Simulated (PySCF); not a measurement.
An unknown gives this computed stick spectrum. Method used: TDDFT B3LYP/def2-SVPD, vertical, gas phase, core orbitals frozen in the response in PySCF 2.14.0, density-fitted response routines. Geometries: PBE0-D3(BJ)/def2-SVP, one conformer each. Atoms past krypton carry core potentials; spin–orbit coupling is left out.

| state | E (eV) | λ (nm) | f |
| --- | --- | --- | --- |
| S1 | 5.79 | 214.2 | 0.019 |
| S2 | 5.84 | 212.3 | 0.0078 |
| S3 | 6.31 | 196.6 | 0.0081 |
| S4 | 6.34 | 195.6 | 0.0037 |
| S5 | 6.47 | 191.7 | 0.018 |
| S6 | 6.56 | 189.0 | 0.0034 |
| S7 | 6.76 | 183.5 | 0.066 |
| S8 | 6.84 | 181.2 | 0.015 |
| S9 | 6.96 | 178.2 | 0.114 |
| S10 | 7.16 | 173.1 | 0.0055 |

Question: Which candidate is it?
A. `C[NH][Ge@@H]1[CH2]C=C(C)[CH2]1`
B. `C1=C[CH2][Ge@@H]([NH2])[C@@H]1CC`
C. `C[CH2][In](<-[NH3])([CH2]C)[CH2]C`

Answer: B. Its S1, at 5.79 eV, is the highest among the candidates; the nearest of the others has S1 at 5.47 eV. S1 is HOMO→LUMO (80%), HOMO→LUMO+1 (15%). Löwdin shares by element: HOMO nitrogen 41%, carbon 22% or more, germanium 12% (atoms not listed hold the other 25%); LUMO carbon 46% or more, germanium 10% (atoms not listed hold the other 43%). At the same level the other candidates give, for their lowest levels:
- `C[CH2][In](<-[NH3])([CH2]C)[CH2]C`: 4.37 eV (f 0.010 summed over 2 states); 5.15 eV (f 0.088 summed over 2 states); 5.68 eV (f 0.000); 5.75 eV (f 0.034 summed over 2 states); 5.75 eV (f 0.003); T1 4.29 eV; HOMO -5.81, LUMO -0.71 eV
- `C[NH][Ge@@H]1[CH2]C=C(C)[CH2]1`: 5.47 eV (f 0.014); 5.66 eV (f 0.002); 5.89 eV (f 0.003); 5.94 eV (f 0.001); 6.13 eV (f 0.021); T1 4.26 eV; HOMO -6.12, LUMO 0.26 eV
Triplets come from the Tamm–Dancoff approximation.

Cost: 3 timed runs behind this (TDDFT B3LYP/def2-SVPD; inputs of 21 to 26 atoms) needed 3.6 to 10 min of wall time each, on one thread of various AMD EPYC and Arm Neoverse processors. The hosts were shared with other jobs.
